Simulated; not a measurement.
Born–Oppenheimer molecular dynamics of CH5GeNSi (9 atoms, charge 0, multiplicity 1). It starts from a relaxed structure.

Theory: UKS PBE/def2-SVP.

- ensemble: NVE (velocity Verlet)
- time step: 0.5 fs
- steps asked: 150
- starting velocities drawn for: 100 K
- seed: 961409

Frames 2.5 fs apart, positions in Å, forces in eV/Å.

Velocities at 10.0 fs (Å/ps):

```
Ge 0.50 0.47 -0.43
C -4.24 1.86 0.68
N -0.53 -1.77 1.06
Si 0.72 -0.87 0.28
H -4.62 -4.08 6.93
H 2.02 4.28 -3.42
H 3.03 -3.09 -2.41
H -0.93 -4.59 -0.74
H 2.45 0.75 0.34
```

```xyz
9
Properties=species:S:1:pos:R:3:forces:R:3 time_fs=10.0 energy_less_start_eV=0.060 T=34
Ge 0.248 1.293 -1.182 -0.38 -0.56 0.66
C -0.275 -0.202 0.080 -0.40 0.77 -1.11
N -1.325 -0.950 0.144 0.58 0.23 0.11
Si -0.012 -1.398 1.392 -0.20 -0.47 0.48
H 1.513 0.737 -1.856 0.20 0.14 -0.12
H 0.496 2.554 -0.312 0.10 -0.06 -0.12
H -0.898 1.521 -2.192 -0.01 0.03 -0.06
H -0.411 -1.066 2.786 0.07 -0.05 0.13
H 0.646 -2.714 1.160 0.05 -0.03 0.02
9
Properties=species:S:1:pos:R:3:forces:R:3 time_fs=12.5 energy_less_start_eV=0.053 T=42
Ge 0.249 1.294 -1.183 -0.49 -0.50 0.70
C -0.286 -0.196 0.079 -0.21 0.65 -0.90
N -1.325 -0.954 0.147 0.43 0.18 0.07
Si -0.011 -1.400 1.393 -0.18 -0.32 0.36
H 1.509 0.730 -1.843 0.30 0.08 -0.17
H 0.504 2.562 -0.324 0.08 -0.08 -0.12
H -0.891 1.515 -2.200 -0.02 0.05 -0.07
H -0.412 -1.079 2.789 0.05 -0.04 0.13
H 0.653 -2.713 1.161 0.04 -0.04 0.00
9
Properties=species:S:1:pos:R:3:forces:R:3 time_fs=15.0 energy_less_start_eV=0.035 T=61
Ge 0.250 1.294 -1.183 -0.41 -0.55 0.48
C -0.299 -0.186 0.073 0.03 0.42 -0.54
N -1.323 -0.958 0.150 0.22 0.12 0.01
Si -0.009 -1.403 1.395 -0.16 -0.09 0.22
H 1.522 0.729 -1.840 0.16 0.11 -0.10
H 0.517 2.567 -0.343 0.06 -0.02 -0.05
H -0.885 1.511 -2.212 0.02 0.06 -0.04
H -0.409 -1.094 2.798 0.05 -0.04 0.04
H 0.663 -2.715 1.162 0.01 0.00 -0.02
9
Properties=species:S:1:pos:R:3:forces:R:3 time_fs=17.5 energy_less_start_eV=0.027 T=70
Ge 0.250 1.294 -1.183 -0.22 -0.60 0.14
C -0.311 -0.174 0.065 0.26 0.09 -0.11
N -1.320 -0.960 0.154 0.03 0.09 -0.07
Si -0.009 -1.407 1.397 -0.12 0.15 0.07
H 1.544 0.734 -1.843 -0.09 0.16 0.03
H 0.533 2.569 -0.365 0.05 0.05 0.04
H -0.878 1.511 -2.227 0.07 0.05 0.00
H -0.404 -1.112 2.811 0.05 -0.03 -0.06
H 0.674 -2.716 1.162 -0.02 0.04 -0.04
9
Properties=species:S:1:pos:R:3:forces:R:3 time_fs=20.0 energy_less_start_eV=0.035 T=62
Ge 0.250 1.294 -1.183 -0.08 -0.52 -0.09
C -0.322 -0.162 0.056 0.42 -0.26 0.31
N -1.318 -0.962 0.157 -0.10 0.09 -0.15
Si -0.008 -1.410 1.400 -0.07 0.38 -0.14
H 1.561 0.748 -1.844 -0.23 0.14 0.10
H 0.552 2.575 -0.384 0.01 0.07 0.09
H -0.866 1.514 -2.241 0.08 0.05 0.03
H -0.395 -1.131 2.820 0.02 -0.01 -0.09
H 0.684 -2.714 1.159 -0.04 0.06 -0.06
9
Properties=species:S:1:pos:R:3:forces:R:3 time_fs=22.5 energy_less_start_eV=0.048 T=47
Ge 0.250 1.293 -1.182 -0.06 -0.28 -0.13
C -0.331 -0.151 0.049 0.50 -0.58 0.65
N -1.315 -0.964 0.159 -0.17 0.13 -0.21
Si -0.008 -1.413 1.402 -0.03 0.57 -0.37
H 1.566 0.771 -1.840 -0.17 0.04 0.07
H 0.572 2.584 -0.399 -0.06 0.00 0.09
H -0.850 1.520 -2.255 0.05 0.05 0.02
H -0.385 -1.151 2.823 -0.02 0.03 -0.04
H 0.692 -2.709 1.153 -0.04 0.03 -0.08
9
Properties=species:S:1:pos:R:3:forces:R:3 time_fs=25.0 energy_less_start_eV=0.065 T=28
Ge 0.250 1.292 -1.182 -0.13 0.02 -0.04
C -0.338 -0.143 0.045 0.53 -0.78 0.85
N -1.314 -0.966 0.160 -0.21 0.16 -0.25
Si -0.007 -1.414 1.404 0.00 0.69 -0.56
H 1.561 0.795 -1.831 0.04 -0.10 -0.02
H 0.588 2.593 -0.408 -0.13 -0.10 0.07
H -0.831 1.530 -2.267 -0.01 0.05 0.00
H -0.377 -1.168 2.825 -0.06 0.07 0.03
H 0.697 -2.703 1.143 -0.02 0.00 -0.09
9
Properties=species:S:1:pos:R:3:forces:R:3 time_fs=27.5 energy_less_start_eV=0.076 T=16
Ge 0.250 1.291 -1.182 -0.21 0.20 0.05
C -0.342 -0.139 0.046 0.55 -0.83 0.90
N -1.313 -0.966 0.161 -0.25 0.16 -0.26
Si -0.007 -1.413 1.404 0.01 0.71 -0.63
H 1.558 0.814 -1.824 0.20 -0.21 -0.09
H 0.596 2.597 -0.413 -0.16 -0.14 0.07
H -0.813 1.542 -2.278 -0.06 0.04 -0.01
H -0.371 -1.182 2.828 -0.07 0.08 0.04
H 0.701 -2.696 1.127 -0.01 -0.02 -0.07
9
Properties=species:S:1:pos:R:3:forces:R:3 time_fs=30.0 energy_less_start_eV=0.071 T=22
Ge 0.250 1.290 -1.182 -0.15 0.17 0.00
C -0.343 -0.139 0.051 0.57 -0.71 0.78
N -1.313 -0.966 0.160 -0.28 0.12 -0.23
Si -0.006 -1.412 1.403 0.01 0.64 -0.55
H 1.566 0.821 -1.822 0.15 -0.21 -0.06
H 0.595 2.592 -0.413 -0.15 -0.09 0.11
H -0.798 1.557 -2.290 -0.07 0.01 0.02
H -0.370 -1.190 2.832 -0.05 0.07 -0.03
H 0.705 -2.690 1.107 -0.02 0.01 -0.04
9
Properties=species:S:1:pos:R:3:forces:R:3 time_fs=32.5 energy_less_start_eV=0.056 T=38
Ge 0.250 1.289 -1.182 0.01 -0.01 -0.11
C -0.341 -0.142 0.059 0.55 -0.48 0.52
N -1.315 -0.966 0.158 -0.28 0.08 -0.18
Si -0.006 -1.409 1.401 0.01 0.47 -0.40
H 1.582 0.816 -1.823 -0.07 -0.12 0.05
H 0.585 2.583 -0.407 -0.11 0.01 0.15
H -0.788 1.572 -2.301 -0.05 -0.03 0.07
H -0.372 -1.195 2.836 -0.02 0.05 -0.10
H 0.707 -2.684 1.084 -0.03 0.04 0.01
9
Properties=species:S:1:pos:R:3:forces:R:3 time_fs=35.0 energy_less_start_eV=0.044 T=51
Ge 0.249 1.288 -1.182 0.14 -0.17 -0.12
C -0.337 -0.148 0.070 0.43 -0.18 0.15
N -1.318 -0.965 0.155 -0.21 0.06 -0.10
Si -0.006 -1.404 1.397 -0.01 0.25 -0.25
H 1.594 0.803 -1.822 -0.24 -0.03 0.13
H 0.569 2.574 -0.393 -0.06 0.06 0.15
H -0.781 1.585 -2.308 -0.03 -0.07 0.10
H -0.375 -1.197 2.833 0.00 0.04 -0.11
H 0.708 -2.675 1.063 -0.03 0.04 0.06
9
Properties=species:S:1:pos:R:3:forces:R:3 time_fs=37.5 energy_less_start_eV=0.037 T=59
Ge 0.249 1.287 -1.182 0.13 -0.21 0.06
C -0.330 -0.154 0.082 0.22 0.11 -0.27
N -1.321 -0.963 0.152 -0.04 0.10 -0.02
Si -0.005 -1.400 1.394 -0.03 0.01 -0.13
H 1.592 0.788 -1.813 -0.23 0.02 0.12
H 0.549 2.567 -0.370 -0.03 0.02 0.08
H -0.776 1.595 -2.309 -0.04 -0.09 0.10
H -0.378 -1.196 2.825 0.01 0.03 -0.02
H 0.707 -2.665 1.045 0.01 0.00 0.09
```

Of the whole run (75 fs, mean temperature of the second half 52 K): The conserved energy stayed within 0.013 meV per atom of its start (net change 0.0062 meV per atom), so the integration is sound. The temperature averaged 0.52 of the 100 K drawn at the start: a run that starts near a minimum puts about half its kinetic energy into the potential. A run of 0.075 ps of so small a system gives no equilibrium averages.

Time of the run: 11 min on 2 threads of Arm Neoverse N1, with other jobs on the host, peak memory 0.18 GiB.
